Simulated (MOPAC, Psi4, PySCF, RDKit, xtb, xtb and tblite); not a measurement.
Two geometries of SMILES [GeH3][CH2]Cc1ccccc1, relaxed at GFN2-xTB with one dihedral held; other torsions can differ between them too.

Structure A

```
21

Ge    -2.2440    -0.9494    -0.8500
C     -2.1667     0.4434     0.5440
C     -0.9397     1.3677     0.3977
C     -1.3686     2.7927     0.2041
C     -1.2997     3.7159     1.2383
C     -1.7399     5.0154     1.0535
C     -2.2577     5.4066    -0.1686
C     -2.3332     4.4921    -1.2063
C     -1.8917     3.1956    -1.0191
H     -3.4229    -1.8572    -0.6890
H     -1.0100    -1.7964    -0.8298
H     -2.3175    -0.3442    -2.2165
H     -3.0814     1.0379     0.4984
H     -2.1656    -0.0334     1.5252
H     -0.3066     1.2896     1.2829
H     -0.3379     1.0596    -0.4637
H     -0.8974     3.4160     2.1959
H     -1.6788     5.7239     1.8668
H     -2.6013     6.4203    -0.3130
H     -2.7359     4.7916    -2.1630
H     -1.9511     2.4800    -1.8289
```

Structure B

```
21

Ge    -2.5950    -0.8428    -0.7759
C     -2.1142     0.4956     0.5922
C     -0.8842     1.3362     0.2172
C     -1.3042     2.5625    -0.5376
C     -1.6493     3.7280     0.1339
C     -2.0865     4.8396    -0.5641
C     -2.1874     4.7985    -1.9442
C     -1.8480     3.6404    -2.6228
C     -1.4099     2.5311    -1.9222
H     -3.6165    -1.8053    -0.2562
H     -1.3838    -1.6343    -1.1608
H     -3.1503    -0.2487    -2.0296
H     -2.9601     1.1504     0.8036
H     -1.9063    -0.0546     1.5140
H     -0.3628     1.6395     1.1293
H     -0.1921     0.7413    -0.3838
H     -1.5732     3.7647     1.2119
H     -2.3493     5.7410    -0.0294
H     -2.5286     5.6666    -2.4889
H     -1.9234     3.6025    -3.6999
H     -1.1394     1.6268    -2.4528
```

Q: Which is lower in energy at the level B3LYP-D3(BJ)/def2-SVP // GFN2-xTB (Psi4), and by how much?

A: B is lower, by 8.04 kJ/mol (dihedral Ge1–C2–C3–C4: 120° in A, 90° in B).

E(B) − E(A) in kJ/mol at the other levels, on the same two geometries: GFN2-xTB (xtb and tblite) -6.45; B3LYP/def2-SVP // GFN2-xTB (Psi4) -5.71; PBE/def2-SVP // GFN2-xTB (Psi4) -6.05; PBE-D3(BJ)/def2-SVP // GFN2-xTB (Psi4) -7.32; UFF // GFN2-xTB (RDKit) -10.20; AM1, restricted, heats of formation // GFN2-xTB (MOPAC) -3.38; PM7, restricted, heats of formation // GFN2-xTB (MOPAC) -5.14; GFN1-xTB // GFN2-xTB (xtb) -8.16; restricted B3LYP/6-31G*, spherical d, density fitting // GFN2-xTB (PySCF) -5.57; restricted Hartree-Fock/STO-3G // GFN2-xTB (PySCF) -6.94; restricted B3LYP/3-21G, density fitting // GFN2-xTB (PySCF) -7.05; restricted LDA (SVWN5)/6-31G*, spherical d, density fitting // GFN2-xTB (PySCF) -7.67.
